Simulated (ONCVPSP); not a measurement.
# V: ONCV pseudisation with PBE, scalar-relativistic reference atom.

vanadium (V), optimised norm-conserving Vanderbilt (ONCV), made with ONCVPSP 4.0.1 (PBE, scalar-relativistic). Core [Ne], reference 3s2 3p6 3d3 4s1.5 (charge +0.5). Waves: 3s+4s: rc 1.30 bohr, ncon 3, nbas 5, qcut 6.9 1/bohr, 2 projectors; 3p: rc 1.60 bohr, ncon 4, nbas 8, qcut 9.6 1/bohr, 2 projectors, debl 3.2 Ha; 3d: rc 1.85 bohr, ncon 4, nbas 9, qcut 9.8 1/bohr, 2 projectors, debl 0.5 Ha; f scattering state at 0.03 Ha: rc 1.75 bohr, ncon 4, nbas 8, qcut 7.2 1/bohr, 2 projectors, debl 1 Ha. Local part: polynomial inside 0.80 bohr (lpopt 2, dvloc0 0 Ha). Core correction: none.

All-electron outer shells of the reference configuration (PBE, scalar-relativistic, ld1.x):

```csv
shell,level (eV),outermost node (bohr),outermost maximum (bohr)
2p,-506.74,–,0.21
3s,-73.85,0.38,0.82
3p,-47.66,0.35,0.84
3d,-8.73,–,0.90
4s,-7.70,1.17,2.69
```

**Question.** Does this generation succeed?

**Answer.** No. ONCVPSP 4.0.1 stopped with "test_data: must have ncon+3 <= nbas <= ncon+5, l= 0": the input breaks a rule of the program on the basis size: nbas must lie between ncon + 3 and ncon + 5.

Cost: the ONCVPSP run behind this lasted 0.01 s of wall time on one thread (processor not recorded).
